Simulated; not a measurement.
cis-Ti(THF)2Br4 (C₈H₁₆Br₄O₂Ti), 31 atoms. Hardware: 2 threads of AMD EPYC 7R13 on a shared host and a share (18 GiB) of an NVIDIA H100 80GB HBM3.

Correlated methods freeze 51 core orbitals; core or outer-core shells of Br, Ti are correlated, in sets that lack core-valence functions. Single mean-field runs in def2-TZVP are fitted with def2-universal-jkfit.

Problem. How many basis functions does each of these runs have, and roughly what does it cost? PBE-D4/def2-SVP, charge 0 singlet, energy, from earlier orbitals; r2SCAN-D4/def2-TZVP, charge 0 singlet, energy, from earlier orbitals; PBE0-D4/def2-SVP, charge 0 singlet, energy, from earlier orbitals; PBE-D4/def2-TZVP, charge 0 singlet, energy and forces, from earlier orbitals; PBE0-D4/def2-SVP, charge 0 singlet, energy with a search over starts; RPA@PBE/def2-SVP, charge 0 singlet, energy, from earlier orbitals; LDA (SPW92)/def2-TZVP, charge 0 singlet, energy, from earlier orbitals; PBE-D4/def2-SVP, charge 0 singlet, relaxation, 15 steps; HF/STO-3G, charge 0 singlet, energy; MP2/def2-SVP, charge 0 singlet, energy, from earlier orbitals; PBE0-D4/def2-TZVP, charge 0 singlet, energy, from earlier orbitals.

Solution. Other jobs shared the machine, so times can vary by a factor of up to 3.

```csv
run,functions,fitting or Cholesky vectors,wall time,peak host memory (GiB)
"HF/STO-3G, charge 0 singlet, energy",156,1960,1.9 s,0.83
"PBE-D4/def2-SVP, charge 0 singlet, energy, from earlier orbitals",379,4238,3.5 s,1.1
"LDA (SPW92)/def2-TZVP, charge 0 singlet, energy, from earlier orbitals",643,2370,3.8 s,1
"MP2/def2-SVP, charge 0 singlet, energy, from earlier orbitals",379,3840,4 s,1
"PBE0-D4/def2-TZVP, charge 0 singlet, energy, from earlier orbitals",643,2370,4.5 s,1.1
"r2SCAN-D4/def2-TZVP, charge 0 singlet, energy, from earlier orbitals",643,2370,4.6 s,1.1
"PBE0-D4/def2-SVP, charge 0 singlet, energy, from earlier orbitals",379,3840,4.9 s,1.1
"PBE-D4/def2-TZVP, charge 0 singlet, energy and forces, from earlier orbitals",643,2370,5.5 s,1.1
"PBE0-D4/def2-SVP, charge 0 singlet, energy with a search over starts",379,3840,6.5 s,1.1
"RPA@PBE/def2-SVP, charge 0 singlet, energy, from earlier orbitals",379,3840,7 s,2.1
"PBE-D4/def2-SVP, charge 0 singlet, relaxation, 15 steps",379,4238,49 s,1.1
```
